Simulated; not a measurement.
All-electron atom: Cf XVI in [Hg] 5f3.

All-electron calculation, Dirac Kohn-Sham, exchange-only PBE, spin-unpolarised, spherical densities, finite nucleus; open shells fill j = l - 1/2 first; Fermi nuclear charge, rms radius 5.84 fm (estimated from 0.836 A^(1/3) + 0.57 fm). Program: a radial shooting solver on a logarithmic mesh with Libxc functionals.

Energy parts (eV):
| part | energy |
|---|---|
| total | -898134.90 |
| kinetic | 1140642.69 |
| electron-nucleus | -2332332.50 |
| Hartree | 307775.36 |
| exchange | -14220.45 |

Orbitals (lengths in bohr, moments of r in powers of bohr; r(90%) holds 90 % of the orbital's charge):
| orbital | occ. | eigenvalue (eV) | r(90%) | <r^4> |
|---|---|---|---|---|
| 1s1/2 | 2 | -135394.2 | 0.0231 | 1.392e-07 |
| 2s1/2 | 2 | -26144.57 | 0.0814 | 0.00001824 |
| 2p1/2 | 2 | -25311.53 | 0.0700 | 0.00001018 |
| 2p3/2 | 4 | -20045.61 | 0.0848 | 0.00002157 |
| 3s1/2 | 2 | -6942.680 | 0.198 | 0.0006472 |
| 3p1/2 | 2 | -6554.192 | 0.190 | 0.0005406 |
| 3p3/2 | 4 | -5320.686 | 0.217 | 0.0009318 |
| 3d3/2 | 4 | -4705.648 | 0.193 | 0.0005797 |
| 3d5/2 | 6 | -4464.990 | 0.201 | 0.0006743 |
| 4s1/2 | 2 | -2038.705 | 0.413 | 0.01268 |
| 4p1/2 | 2 | -1858.573 | 0.414 | 0.01267 |
| 4p3/2 | 4 | -1526.084 | 0.467 | 0.02054 |
| 4d3/2 | 4 | -1240.219 | 0.470 | 0.02070 |
| 4d5/2 | 6 | -1180.457 | 0.485 | 0.02353 |
| 4f5/2 | 6 | -804.2210 | 0.480 | 0.02230 |
| 4f7/2 | 8 | -787.7880 | 0.487 | 0.02369 |
| 5s1/2 | 2 | -675.1589 | 0.823 | 0.2026 |
| 5p1/2 | 2 | -600.8911 | 0.853 | 0.2318 |
| 5p3/2 | 4 | -513.5404 | 0.955 | 0.3653 |
| 5d3/2 | 4 | -402.4816 | 1.04 | 0.5137 |
| 5d5/2 | 6 | -388.6851 | 1.07 | 0.5773 |
| 5f5/2 | 3 | -260.1030 | 1.30 | 1.193 |
| 5f7/2 | 0 | -257.3389 | 1.31 | 1.251 |
| 6s1/2 | 2 | -294.6920 | 1.56 | 2.644 |

The highest occupied level is 5f5/2 at -260.10 eV. For comparison, the ionisation energy in NIST's Atomic Spectra Database is 286 eV (theoretical). In exact Kohn-Sham theory the highest level is minus the ionisation energy, but local and semilocal functionals leave it too shallow, through self-interaction and a potential that decays too fast; potentials with the right tail come closer. Summed over all electrons, <r^2> = 19.33 bohr^2, which gives a Langevin (diamagnetic) susceptibility term of -15.3 x 10^-6 cm^3/mol. The density falls to 0.001 e/bohr^3 at r = 2.18 bohr. The electron density at the nucleus is 1.028e+07 e/bohr^3.

Beside tabulated values, note that spin-unpolarised runs miss the spin-polarisation part of the exchange energy of open shells.

The calculation behind this took 0.18 s of wall time on one thread (processor not recorded).
